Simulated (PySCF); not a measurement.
BMe2(dmp), C7H18BN.
Bonds: B1–C2, B1–C6, B1–C10, B1–N13, C10–C11, C11–C12, C12–N13, N13–C14, N13–C15. Hydrogens: H3, H4, H5 on C2; H7, H8, H9 on C6; H16, H17 on C10; H18, H19 on C11; H20, H21 on C12; H22, H23, H24 on C14; H25, H26, H27 on C15.

Theory: TDDFT CAM-B3LYP/def2-SVPD, vertical, gas phase, core orbitals frozen in the response in PySCF 2.14.0, density-fitted response routines. One conformer (not necessarily the lowest) at the PBE0-D3(BJ)/def2-SVP geometry, without solvent, vibrations or thermal averaging.

List the vertical singlet excitations with oscillator strengths and describe the spectrum.

| state | E (eV) | ν̃ (cm⁻¹) | f | main configurations (H = HOMO, L = LUMO) |
| --- | --- | --- | --- | --- |
| S1 | 7.04 | 56790 | 0.012 | H→L (80%), H→L+2 (10%) |
| S2 | 7.26 | 58530 | 0.035 | H-1→L (79%), H-1→L+2 (14%) |
| S3 | 7.72 | 62240 | 0.030 | H→L+1 (62%), H→L+2 (14%), H→L+4 (12%) |
| S4 | 7.83 | 63150 | 0.0050 | H→L+2 (49%), H→L+1 (14%), H→L+3 (12%) |
| S5 | 7.88 | 63540 | 0.032 | H→L+3 (66%), H→L+2 (14%) |
| S6 | 8.05 | 64890 | 0.0005 | H-1→L+1 (52%), H-1→L+3 (13%), H-2→L (12%) |
| S7 | 8.10 | 65340 | 0.0089 | H-1→L+2 (38%), H-2→L (16%), H-1→L+3 (14%) |
| S8 | 8.13 | 65540 | 0.0096 | H-1→L+2 (37%), H-1→L+3 (18%), H-1→L+1 (14%) |
| S9 | 8.26 | 66650 | 0.025 | H-2→L (54%), H-1→L+3 (33%) |
| S10 | 8.47 | 68290 | 0.022 | H→L+4 (52%), H→L+7 (10%) |

Triplets, Tamm–Dancoff:

```csv
state,E (eV),λ (nm),"main configurations (H = HOMO, L = LUMO)"
T1,6.93,178.8,"H→L (75%), H→L+2 (12%)"
T2,7.14,173.6,"H-1→L (74%), H-1→L+2 (17%)"
T3,7.58,163.6,"H→L+1 (58%), H→L+4 (13%), H→L+2 (9%)"
T4,7.72,160.6,"H→L+2 (34%), H→L+3 (22%), H→L+7 (13%)"
```

The lowest singlet lies at 7.04 eV (176 nm, vacuum ultraviolet) and is weak; its leading configuration is HOMO→LUMO (80%). The strongest level in the table is S2 at 7.26 eV (171 nm, f = 0.035). Löwdin shares by element: HOMO carbon 49% or more, boron 23% (atoms not listed hold the other 28%); LUMO carbon 18% or more, boron 10%, hydrogen 8% or more (atoms not listed hold the other 64%). The listed states span 1.43 eV, and the widest gap between neighbours is 0.46 eV (S2 to S3). Of the 10 states listed, 6 reach f = 0.01 and none stays under 0.0005. The oscillator strengths of these states sum to 0.179; summed over the whole spectrum of an exact calculation they would give the number of electrons, 72 (Thomas–Reiche–Kuhn). Only the lowest 10 singlets were computed, as vertical energies without vibronic structure.


The TDDFT CAM-B3LYP/def2-SVPD run behind this (27 atoms in its input) took 3.9 min of wall time on one thread of Arm Neoverse V1, with a peak memory of 1.7 GiB. The host was shared, so the time is rough.
